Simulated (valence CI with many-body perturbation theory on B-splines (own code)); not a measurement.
# Re LIII: what the settings do

Computed by configuration interaction combined with many-body perturbation theory (CI+MBPT): five valence electrons over a frozen Dirac-Fock core [Ar], a basis of 6 s, 6 p, 5 d, 5 f, 1 g functions for each j, with the one-electron correlation potential Σ1, the two-electron term Σ2, the three-electron term Σ3, Breit, model QED; selected CI, second order for the rest, scaled by the run's own slope (own B-spline code, finite nucleus).

The last digits are not significant, and no measured levels were compared; by estimate large intervals hold to a few tenths of a per cent, small ones and those within an open d or f shell to about a per cent. Among the levels kept, up to 420 cm⁻¹ of a level comes from second order outside the variational space, and about a tenth of that is noise between levels of different J, which matters for small intervals. Only levels of the ground parity were solved; by the run's estimate the other parity begins above the list, which can be wrong where configurations are misplaced.

The reference run has the lowest level (3d3/2^4 3d5/2) J=5/2 and an ionisation energy of 4877.50 eV. Its largest variational space holds 10000 state functions.

Levels are named by their leading jj configuration (3d3/2^4 stands for four electrons in 3d with j = 3/2), which in mixed levels can hold well under half, so a name can repeat and another be missing. Letters in brackets count levels of one name in rising energy.

Changed runs:
A. core polarisation of operators on → off
B. screening of Σ1 on → off
C. highest l in the core sums 6 → 5
D. scale of Σ2 1 → 3 (bad on purpose)

Excitation energies of the reference run in cm⁻¹, and shifts in cm⁻¹:

```
                      Level  Reference  A      B      C       D
(3d3/2^3 3d5/2^2) J=5/2 [a]     507093  0   +239   +8.4  +12051
(3d3/2^3 3d5/2^2) J=7/2 [a]     602364  0   +238   +7.7   +8269
   (3d3/2^3 3d5/2^2) J=11/2     612541  0   +237   +7.0  +15214
(3d3/2^3 3d5/2^2) J=3/2 [a]     618137  0   +239   +7.5   +4032
    (3d3/2^3 3d5/2^2) J=9/2     658893  0   +241   +7.5   +8445
(3d3/2^3 3d5/2^2) J=5/2 [b]     690196  0   +245   +7.8    +666
    (3d3/2^3 3d5/2^2) J=1/2     721157  0   +254   +8.0   -2293
(3d3/2^3 3d5/2^2) J=7/2 [b]     726657  0   +243   +7.4   +1329
(3d3/2^3 3d5/2^2) J=3/2 [b]     868461  0   +261   +6.3   -5388
(3d3/2^2 3d5/2^3) J=5/2 [a]    1100720  0   +472    +15  +17739
(3d3/2^2 3d5/2^3) J=7/2 [a]    1172370  0   +478    +16  +15296
   (3d3/2^2 3d5/2^3) J=11/2    1175240  0   +476    +15  +23754
     Ionisation energy (eV)    4877.50  0  -0.08  +0.05  +22.09
```

No effect on these energies: A.

Run times: 5 timed runs behind this took 22 to 24 s of wall time each (median 23 s), on one thread of Intel Xeon Platinum 8488C (Sapphire Rapids). The hosts were shared, so the times are rough.
